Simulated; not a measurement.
Gas-phase reaction R1 + 2 R2 → P1, each structure at its B3LYP-D3(BJ)/def2-SVP stationary point, reached from a drawn start (curvature not checked).
R1, H8O12Si4 (SMILES O[Si]1(O)O[Si](O)(O)O[Si](O)(O)O[Si](O)(O)O1) (charge 0, multiplicity 1, Z-matrix in Å and degrees):
```
O
Si 1 1.6454
O 2 1.6421 1 113.18
H 3 0.9648 2 116.44 1 85.11
O 2 1.6465 3 110.28 4 -37.33
O 2 1.6600 3 108.28 4 -160.88
H 6 0.9642 2 118.17 3 52.88
Si 1 1.6612 2 131.83 3 142.27
O 8 1.6366 1 109.46 2 -51.00
H 9 0.9728 8 111.74 1 34.96
O 8 1.6499 9 113.00 10 -85.08
Si 11 1.6467 8 126.88 9 166.48
O 12 1.6363 11 107.55 8 153.50
H 13 0.9640 12 116.58 11 156.65
O 12 1.6460 13 110.51 14 33.78
O 8 1.6509 9 112.57 10 156.48
H 16 0.9646 8 117.12 9 -50.67
Si 15 1.6607 12 131.89 13 -161.31
O 18 1.6386 15 111.13 12 159.44
H 19 0.9637 18 116.13 15 90.23
O 18 1.6387 19 110.05 20 -148.99
H 21 0.9755 18 112.29 19 -136.27
O 12 1.6729 13 114.71 14 -83.90
H 23 0.9702 12 114.91 13 -89.34
```
P1, F2H10O12Si4 (SMILES F.F.O[Si]1(O)O[Si](O)(O)O[Si](O)(O)O[Si](O)(O)O1) (charge 0, multiplicity 1, Z-matrix in Å and degrees):
```
O
Si 1 1.6965
O 2 1.6359 1 107.29
H 3 0.9738 2 115.73 1 15.87
O 2 1.6368 3 113.59 4 134.55
H 5 0.9664 2 116.20 3 -63.77
O 2 1.6380 3 112.47 4 -104.74
Si 7 1.6445 2 145.82 3 116.22
O 8 1.6382 7 109.34 2 126.35
H 9 0.9646 8 116.75 7 -27.74
O 8 1.6471 9 113.00 10 95.01
Si 11 1.6577 8 126.76 9 155.94
O 12 1.6344 11 110.18 8 -63.76
H 13 0.9723 12 111.83 11 37.32
O 12 1.6533 13 112.38 14 160.84
H 15 0.9646 12 118.24 13 -52.20
O 12 1.6540 13 112.71 14 -82.24
Si 17 1.6418 12 128.24 13 -170.90
O 18 1.6335 17 112.26 12 50.89
H 19 0.9722 18 113.41 17 -19.49
O 18 1.6397 19 115.28 20 -144.33
H 21 0.9815 18 113.23 19 -57.36
O 8 1.6582 9 109.82 10 -150.90
H 23 0.9645 8 118.32 9 60.89
F 22 1.7301 21 157.92 18 -33.95
H 25 0.9545 22 113.69 21 5.62
F 26 1.5673 25 166.43 22 -2.89
H 27 0.9809 26 98.74 25 7.07
```
R2: HF (SMILES F), charge 0, multiplicity 1.

P less R. No zero-point or thermal terms. One arrangement of each flexible species, with no search for the lowest. No counterpoise correction.

Programs: an electronic-structure code with Gaussian orbitals. No computed number here is a measurement.

Total energies in hartree:

```tsv
structure	PBE/def2-TZVPP	PBE0/def2-TZVPP	wB97M-V/def2-TZVPP
R1	-2065.292040	-2065.403223	-2066.579437
P1	-2266.110596	-2266.219214	-2267.531541
R2	-100.393476	-100.393998	-100.460702
```

Q: Work out the reaction energy at each level in eV (1 hartree = 27.21139 eV), and say how far PBE/def2-TZVPP lies from wB97M-V/def2-TZVPP.

A: 
- PBE/def2-TZVPP: (-2266.110596) − (-2065.292040) − 2 × (-100.393476) = -0.031604 hartree = -0.860 eV
- PBE0/def2-TZVPP: (-2266.219214) − (-2065.403223) − 2 × (-100.393998) = -0.027995 hartree = -0.762 eV
- wB97M-V/def2-TZVPP: (-2267.531541) − (-2066.579437) − 2 × (-100.460702) = -0.030700 hartree = -0.835 eV
PBE/def2-TZVPP less wB97M-V/def2-TZVPP: -0.025 eV. wB97M-V/def2-TZVPP is the level counted from, a functional with errors of its own; no coupled-cluster or measured value stands here.
